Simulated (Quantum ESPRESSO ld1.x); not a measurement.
Neutral neptunium, configuration [Rn] 5f4 6d1 7s2.

Calculated with ld1.x of Quantum ESPRESSO 7.5: scalar-relativistic Kohn-Sham, exchange-only LDA, spin-polarised, spherical densities, point nucleus; open shells are filled with parallel spins first.

Energy parts (eV):
total: -782144.3
kinetic: 925472.0
electron-nucleus: -1985742.0
Hartree: 290566.0
exchange: -12440.3

Orbitals (lengths in bohr, moments of r in powers of bohr; <r^-3> diverges for s and p1/2):
orbital  occ.  eigenvalue (eV)  <r^-3>
1s up       1          -119139       -
1s down     1          -119139       -
2s up       1         -22368.2       -
2s down     1         -22368.2       -
2p up       3         -18505.0   49740
2p down     3         -18505.0   49740
3s up       1         -5666.88       -
3s down     1         -5666.51       -
3p up       3         -4598.20   12110
3p down     3         -4597.81   12120
3d up       5         -3688.84    1333
3d down     5         -3688.53    1333
4s up       1         -1452.21       -
4s down     1         -1451.92       -
4p up       3         -1103.45    3205
4p down     3         -1103.18    3205
4d up       5         -758.865   321.9
4d down     5         -758.566   321.9
4f up       7         -395.326   72.26
4f down     7         -394.909   72.27
5s up       1         -325.025       -
5s down     1         -323.601       -
5p up       3         -216.461   770.2
5p down     3         -214.624   775.5
5d up       5         -104.084   63.08
5d down     5         -101.806   63.69
5f up       4          -4.1207   6.150
5f down     0          -1.5900   6.031
6s up       1         -49.9609       -
6s down     1         -47.3008       -
6p up       3         -23.8463   124.4
6p down     3         -21.5177   121.0
6d up       1          -1.9926   3.869
6d down     0          -0.7088   2.841
7s up       1          -3.9977       -
7s down     1          -3.0728       -

The highest occupied level is 6d up at -1.993 eV. Spin moment in Bohr magnetons: 5. For comparison, the ionisation energy in NIST's Atomic Spectra Database is 6.266 eV (measured). In exact Kohn-Sham theory the highest level is minus the ionisation energy, but local and semilocal functionals leave it too shallow, through self-interaction and a potential that decays too fast; potentials with the right tail come closer. The density falls to 0.001 e/bohr^3 at r = 5.34 bohr.

Beside tabulated values, note that scalar-relativistic runs lack spin-orbit coupling.

Cost: the calculation behind this took 2 s on one thread (processor not recorded).
